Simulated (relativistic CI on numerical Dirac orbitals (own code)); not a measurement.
Hyperfine structure of Th17+, mass number 229

Calculated at this level of theory: Dirac-Coulomb-Breit CI, KLI orbitals optimised for each configuration, a model potential for QED, unscaled Slater integrals (own radial code, finite nucleus).

CI space (outside the closed core [Kr] 4d10 4f14): 5s2.5p6.5d5, 5s2.5p6.5d4.5f, 5s2.5p5.5d6, 5s2.5p6.5d4.6s, 5s2.5p6.5d4.6p, 5s.5p6.5d6, 5s2.5p6.5d3.5f.6s, 5s2.5p6.5d3.6s.6p, 5s2.5p6.5d4.7s, 5s2.5p6.5d3.6s2, 5s2.5p6.5d2.5f.6s2, 5s2.5p6.5d2.6s2.6p, 5s2.5p6.5d2.6s2.7s, 5p6.5d7, 5p5.5d8. Double excitations out of closed p, d and f shells are left out; levels of such configurations are missing from the list, as are those of other unlisted configurations, and high levels can miss mixing partners.

Nuclear spin I = 5/2, μ = 0.46 μN, Q = 3.11 b (tables of Stone and Pyykkö). The electronic factors are computed for point nuclear moments, without core polarisation or the Bohr-Weisskopf and QED corrections.

```json
{"Level": "5s2.5p6.5d5 4P_1/2", "E (cm⁻¹)": "84761.1", "A (MHz)": "-412.9", "B (MHz)": ""}
{"Level": "5s2.5p6.5d5 2D_3/2", "E (cm⁻¹)": "113768.8", "A (MHz)": "1733", "B (MHz)": "-21700"}
{"Level": "5s2.5p6.5d5 4D_7/2", "E (cm⁻¹)": "123811.0", "A (MHz)": "669.3", "B (MHz)": "-2590"}
{"Level": "5s2.5p6.5d5 2I_11/2", "E (cm⁻¹)": "127264.5", "A (MHz)": "989.5", "B (MHz)": "553"}
{"Level": "5s2.5p6.5d5 4G_9/2", "E (cm⁻¹)": "130431.0", "A (MHz)": "853", "B (MHz)": "-3790"}
```

Levels with J = 0, under 50 % of one LS term, or S terms without an open s electron are left out. Small factors come from cancelling terms and can be off by tens of per cent or more.

At this charge energies of transitions that change n are usually good to better than 1 %, and those within a shell (Δn = 0) to a few per cent. Terms inside the open d or f shell come out 10 to 20 % too wide with unscaled integrals.

(1) Give the hyperfine levels of 5s2.5p6.5d5 2D_3/2 relative to its centre of gravity.

Answers

(1) With K = F(F + 1) − I(I + 1) − J(J + 1), E = AK/2 + B[¾K(K + 1) − I(I + 1)J(J + 1)]/[2I(2I − 1)J(2J − 1)]: F = 1: -24290, F = 2: -3461, F = 3: 11500, F = 4: 1072 MHz.

LS names give the leading component of a level, which can be under half, so a name can repeat, a term be missing and a line seem to break the LS rules.

Time and hardware: the calculation behind this took 1.7 s on one thread of Arm Neoverse V2. The host was shared with other jobs, which can slow a run.
